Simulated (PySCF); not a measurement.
TiO₂, SMILES [O]=[Ti]=[O], multiplicity 1. Heavy atoms are numbered as in [Ti:1](=[O:2])=[O:3].

The structure is a stationary point at ωB97X-D3(BJ)/def2-TZVP. The multiplicity is an assumed one; other spin states were not compared. The isomer is the one that the SMILES or the coordinates give; other isomers of the formula were not compared.

Level of theory: PySCF with ωB97X/def2-TZVPD.

Mulliken values depend strongly on the basis, most of all with diffuse functions as here. ESP charges are fitted to the potential on shells at 1.4 to 2.0 van der Waals radii. Atomic charges (e), one atom of each kind:

```tsv
atom	ESP fit	Mulliken	meta-Löwdin	IAO
Ti1	1.58	1.49	1.30	1.34
O2	-0.79	-0.75	-0.65	-0.67
```
